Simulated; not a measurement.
Rn V, 82 electrons, occupied as [Hg] 6p2. Method: scalar-relativistic Kohn-Sham, B86b exchange with PBE correlation, spin-polarised, spherical densities, finite nucleus; open shells are filled with parallel spins first (spin-orbit coupling, left out, can overturn this in heavy ions); Fermi nuclear charge, rms radius 5.6915 fm; computed with a radial shooting solver on a logarithmic mesh with Libxc functionals.

Local quantities along the radius. ELF = 1/(1 + alpha^2) is the electron localisation function; alpha = (tau - tau_W)/tau_unif compares the Pauli kinetic energy density with that of the uniform gas (summed over spins). tau is taken from the large components.

```
   r/bohr * ELF (the largest magnitude, 1, reaches the edge; | marks zero)
 0.001057 |                                                      *
 0.001421 |                                                      *
  0.00191 |                                                      *
 0.002568 |                                                      *
 0.003453 |                                                      *
 0.004642 |                                                      *
 0.006241 |                                                     *
 0.008391 |                                                    *
  0.01128 |                                              *
  0.01517 |                              *
  0.02039 |                  *
  0.02742 |                       *
  0.03686 |                                    *
  0.04956 |                                       *
  0.06663 |                          *
  0.08958 |                   *
   0.1204 |                                   *
   0.1619 |                                  *
   0.2177 |               *
   0.2927 |                               *
   0.3935 |                                     *
   0.5291 |                    *
   0.7113 |                        *
   0.9564 |                                    *
    1.286 |                        *
    1.729 |                       *
    2.324 |                                 *
    3.125 |                      *
    4.201 | *
    5.648 *
```

On this mesh the ELF has minima near r = 0.020, 0.078, 0.22, 0.62, 1.5 bohr, which separate the shells, and maxima near 0.043 (0.74), 0.14 (0.71), 0.34 (0.71), 0.96 (0.66), 2.3 (0.62).

Self-consistent cycle (total energy in hartree, residual of the potential): 1: -23509.16552, 3e+01; 2: -23537.86280, 1e+01; 3: -23545.38532, 1e+00; 4: -23545.16995, 1e+00; 5: -23545.23363, 4e-02; 6: -23545.24113, 9e-03; 7: -23545.24119, 5e-03; 8: -23545.24122, 1e-03; 9: -23545.24123, 4e-05; 10: -23545.24123, 3e-05; 11: -23545.24123, 7e-06; 12: -23545.24123, 1e-06; 13: -23545.24123, 3e-08; 14: -23545.24123, 1e-08.

Timing: the run behind this took 0.39 s of wall time on one thread (processor not recorded).
